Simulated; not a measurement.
Question: Name a neutral molecule of C, S, Si and H with HOMO–LUMO gap (ωB97M-V/def2-TZVPP) between 10.15 and 10.45 eV and LUMO energy (PBE0/def2-TZVPP) between -0.60 and -0.30 eV (PBE0-D4/def2-TZVP geometry).

Answer: `[SiH3][SiH2]CS` (10.35 eV, -0.39 eV); `SC1=C[SiH2]1` (10.34 eV, -0.38 eV); `C=C([SiH3])S` (10.34 eV, -0.55 eV); `[SiH3]C1C=CS1` (10.17 eV, -0.33 eV); `S[SiH]1C[SiH2]1` (10.26 eV, -0.31 eV); `[SiH3]C1[SiH2]S1` (10.32 eV, -0.57 eV). Other molecules can fit too; these were computed, each in one conformer that needn't be the lowest.

Wall times of runs on species here: PBE0-D4/def2-TZVP vibrational analysis (5 runs), 2.7 to 4.1 min each. They ran on 2 to 4 threads of various AMD EPYC, Arm Neoverse and Intel Xeon processors. Shared hosts; development build.
